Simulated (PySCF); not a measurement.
**Telling isomers of C3H5F3O apart by NMR**

No solvent, rapidly exchanging positions averaged, non-relativistic, a single conformation. Geometry from PBE0-D3(BJ)/def2-SVP; couplings computed with B3LYP/pcJ-1 (spin–dipole term left out of most H,H and C,H couplings); shielding tensors at PBE0/pcSseg-1 (GIAO); PySCF 2.14.

Referencing at the same level of theory: TMS for 1H (31.27 ppm), 13C (184.41 ppm). Multiplet labels drop J under 1 Hz and among equivalent protons, and merge close values. Unscaled 3J(H,H) run several per cent high. One-bond C–F couplings are unscaled and too large by tens of Hz. Shifts are as computed. Against solution values, carbons near 30 ppm lie about +2 ppm off and those near 130 ppm about +5 ppm. Of 1309 compounds with measured shifts, 239 miss one by over three times the rms of a fit or turn the order of signals round; such compounds aren't used in these exercises. Across acyclic CH2–CH2 and CH–CH2 bonds, 3J(H,H) assumes equally populated rotamers. OH and NH positions are gas-phase values without hydrogen bonding to other molecules.

(1) Tabulate the signals of `C[C@H](O)C(F)(F)F`, `OCCC(F)(F)F` and their relative energies.

(2) What is the quickest way to tell C[C@H](O)C(F)(F)F from OCCC(F)(F)F?

## Answers

(1) 
| SMILES | carbon types | δC | δH | E rel. (kcal/mol) |
| --- | --- | --- | --- | --- |
| C[C@H](O)C(F)(F)F | 1×C 1×CH 1×CH3 | 131.0, 69.3, 15.6 | 3.77 (qq, 1H), 1.35 (d, 3H), 1.09 (br s, 1H) | 0.0 |
| OCCC(F)(F)F | 1×C 2×CH2 | 130.2, 58.8, 41.4 | 3.78 (t, 2H), 1.98 (qt, 2H), -0.35 (br s, 1H) | 2.7 |

Energies are electronic energies at PBE0/pcSseg-1 on these geometries, without zero-point or thermal terms, each for the one conformer computed, which needn't be the lowest.

(2) Both give the same number of carbon signals, but DEPT or the intensities differ. The first has an sp3 CH bonded to O at 69.3 ppm, the second an sp3 CH2 bonded to O at 58.8 ppm. Their most deshielded carbons lie at 131.0 and 130.2 ppm.

Wall time of the runs with 12 atoms in the input: PBE0/pcSseg-1 NMR shielding (2 runs), 9.5 to 12 s each; B3LYP/pcJ-1 indirect spin-spin coupling (2 runs), 32 to 42 s each. They ran on one thread (processor not recorded). The times give a sense of scale, and aren't a controlled comparison.
